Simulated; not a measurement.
Numerical settings for the dubnium ion Db3+, [Rn] 5f14 6d2. Method: scalar-relativistic Kohn-Sham, BLYP, spin-polarised, spherical densities, point nucleus; open shells are filled with parallel spins first (spin-orbit coupling, left out, can overturn this in heavy ions); computed with a radial shooting solver on a logarithmic mesh with Libxc functionals. The defaults (mesh step 0.008 in ln r, mesh end at 40 bohr or more with all orbitals vanishing there, Anderson mixing 0.5 over 9 steps, residual threshold near 1e-9 with the energy settled to 1e-9 hartree or 1e-11 of itself, here a cap of 71 iterations) give E = -39519.424 hartree and 6d at -27.874 eV in 15 iterations. Run on one thread of a shared host, so times are rough (Arm Neoverse N1): 0.52 s of CPU time, 0.52 s wall, 15 iterations on 2546 mesh points. Changes against that run (0 stands for a change within the tolerance of the run):

| setting | iterations | converged | E (mhartree) | e(6d) (meV) | CPU (s) |
|---|---|---|---|---|---|
| mesh step in ln r 0.003 | 15 | yes | 0 | 0 | 1.3 |
| mesh step in ln r 0.08 | 2 | no | diverged | - | 0.04 |
| mesh step in ln r 0.005 | 15 | yes | 0 | 0 | 0.8 |
| mesh end (bohr) 20 | 15 | yes | 0 | 0 | 0.5 |
| mesh end (bohr) 3 | 15 | yes | +667 | +9.45e+03 | 0.47 |
| residual threshold 0.001 | 11 | yes | 0 | +0.349 | 0.42 |
| residual threshold 1e-13 | 22 | yes | 0 | 0 | 0.62 |
| mixing 1 | 13 | yes | 0 | 0 | 0.45 |
| linear mixing, mixing 0.5 | 31 | yes | 0 | 0 | 0.83 |
| linear mixing, mixing 0.2 | 71 | no | 0 | 0 | 1.9 |
| mixing history 20 | 20 | yes | 0 | 0 | 0.63 |
| iteration cap 3 | 3 | no | -841 | -1.63e+03 | 0.14 |

Settings that end as converged yet miss the energy by more than 1 mhartree: mesh end (bohr) 3 (+0.667 hartree). A mesh that ends early acts as a hard wall.
